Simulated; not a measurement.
The niobium ion Nb15+, configuration [Ar] 3d8.

Calculated with a radial shooting solver on a logarithmic mesh with Libxc functionals: scalar-relativistic Kohn-Sham, PBE, spin-polarised, spherical densities, finite nucleus; open shells are filled with parallel spins first (spin-orbit coupling, left out, can overturn this in heavy ions); Fermi nuclear charge, rms radius 4.324 fm.

Energy parts (Ry):
part                        energy
total                  -7450.50712
kinetic                 7676.88722
electron-nucleus      -17190.03803
Hartree                 2275.05894
exchange-correlation    -212.41526

Orbitals (lengths in bohr, moments of r in powers of bohr):
orbital  occ.  eigenvalue (Ry)      <r^4>     <r^2>
1s up       1        -1411.863  7.986e-06  0.001757
1s down     1        -1411.861  7.985e-06  0.001757
2s up       1        -222.4872   0.001481   0.02935
2s down     1        -222.2374   0.001477   0.02932
2p up       3        -201.8520   0.001061   0.02310
2p down     3        -201.6653   0.001057   0.02306
3s up       1        -59.03680    0.06801    0.2116
3s down     1        -58.71424    0.06853    0.2123
3p up       3        -52.25620    0.07201    0.2129
3p down     3        -51.92950    0.07271    0.2139
3d up       5        -41.41768    0.06779    0.1929
3d down     3        -41.04598    0.06906    0.1945
4s up       0        -25.08592      1.322    0.9742
4s down     0        -24.98473      1.335    0.9790
4p up       0        -22.74304      1.562     1.052
4p down     0        -22.64528      1.580     1.058
4d up       0        -19.12805      2.007     1.173
4d down     0        -19.03041      2.039     1.182
4f up       0        -15.62962      2.224     1.205
4f down     0        -15.54452      2.275     1.219

The highest occupied level is 3d down at -558.46 eV. The spin density at the nucleus is -2.387 e/bohr^3 (1s -0.221, 2s -6.437, 3s 4.271). The electron density at the nucleus is 8.396e+04 e/bohr^3 (large components only). Spin moment in Bohr magnetons: 2. The density falls to 0.001 e/bohr^3 at r = 1.34 bohr. Summed over all electrons, <r^2> = 3.453 bohr^2, which gives a Langevin (diamagnetic) susceptibility term of -2.74 x 10^-6 cm^3/mol.

Run time: the run behind this needed 0.2 s (wall time) on one thread (processor not recorded).
